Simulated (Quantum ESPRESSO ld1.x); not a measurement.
Task: Cf LXXI, 28 electrons, occupied as [Ar] 3d10. All-electron calculation, scalar-relativistic Kohn-Sham, revPBE, spin-unpolarised, spherical densities, point nucleus. Program: ld1.x of Quantum ESPRESSO 7.5. Some entries of the table are withheld. Estimate them.

| orbital | occ. | eigenvalue (hartree) | <r> (bohr) | <r^2> (bohr^2) |
|---|---|---|---|---|
| 1s | 2 | -5168.63 | (1) | 0.0002168 |
| 2s | 2 | -1129.30 | 0.05176 | 0.003199 |
| 2p | 6 | (2) | 0.04919 | 0.002969 |
| 3s | 2 | -409.412 | (3) | (4) |
| 3p | 6 | -358.760 | 0.1362 | 0.02150 |
| 3d | 10 | -321.588 | 0.1235 | 0.01769 |

Result: 
(1) 1s <r> (bohr): 0.01236
(2) 2p eigenvalue (hartree): -946.983
(3) 3s <r> (bohr): 0.1315
(4) 3s <r^2> (bohr^2): 0.01981

Timing: the calculation behind this took 0.67 s on one thread of Intel Xeon at 2.6 GHz. The host was shared, so the time is rough.
